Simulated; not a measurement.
Isolated molecules relaxed with PBE0-D4/def2-TZVP; ΔE leaves out vibrations. CBS: MP2 limit from def2 TZ/QZ plus the TZ coupled-cluster correction, frozen cores. Functionals use def2-TZVPP. For Ge outer-core shells are correlated without core-valence functions, which leaves a few kJ/mol of doubt a bond. Scalar relativity is left out up to krypton. One conformer a species, not always the lowest.

`BOC(=N)Cl` + `C[NH][GeH3]` → `B[N](C)[GeH3]` + `N=C(O)Cl`  (ligand exchange at a B–O bond)

Q: Is it downhill or uphill in electronic energy at CCSD(T)/CBS, and by how much? (An estimate is asked.)

A: Computed: Downhill: ΔE = -57.0 kJ/mol.

Q: What do these levels give: B97M-V, PBE0-D4, PBE, r2SCAN0, CAM-B3LYP, LC-ωPBE? (Estimate.)

A: the program gave: B97M-V -58.4, PBE0-D4 -62.0, PBE -63.0, r2SCAN0 -59.9, CAM-B3LYP -53.7, LC-ωPBE -57.2 kJ/mol.

Q: What do rigid-rotor, harmonic-oscillator terms from PBE0-D4/def2-TZVP frequencies (298.15 K, 1 bar) make of the CCSD(T)/CBS value? (An estimate is asked.)

A: Computed: ΔZPE = +3.6 kJ/mol, ΔH = -54.6 kJ/mol, ΔS = -11 J/(mol·K), ΔG = -51.2 kJ/mol.

Largest T1 diagnostic among the species: 0.014.

From BLYP to BHLYP (50 % exact exchange), in def2-TZVPP and without D4, ΔE moves by +3.8 kJ/mol. Leaving LDA and LC-ωPBE aside and taking each functional with its dispersion term where it has one, the values, not all of them listed here, spread over 11.4 kJ/mol, from PBE-D4 to BHLYP-D4. LDA lies −9.2 kJ/mol from PBE without D4. In def2-TZVPP, CCSD(T) changes the Hartree–Fock value by −16.8 kJ/mol (the triples alone add −2.6 kJ/mol) and MP2 changes it by −20.7 kJ/mol.

Wall times of runs on species here (6 to 12 atoms): PBE-D4/def2-TZVPP single point (4 runs), 1.8 to 5.5 s each on 2 threads; PBE0-D4/def2-TZVP vibrational analysis (4 runs), 58 s to 3.9 min each on 2 threads, plus one NVIDIA H100 GPU for one of the runs. They ran on various AMD EPYC and Arm Neoverse processors (where recorded). Some hosts and some GPUs were shared with other jobs. The program was a development build.
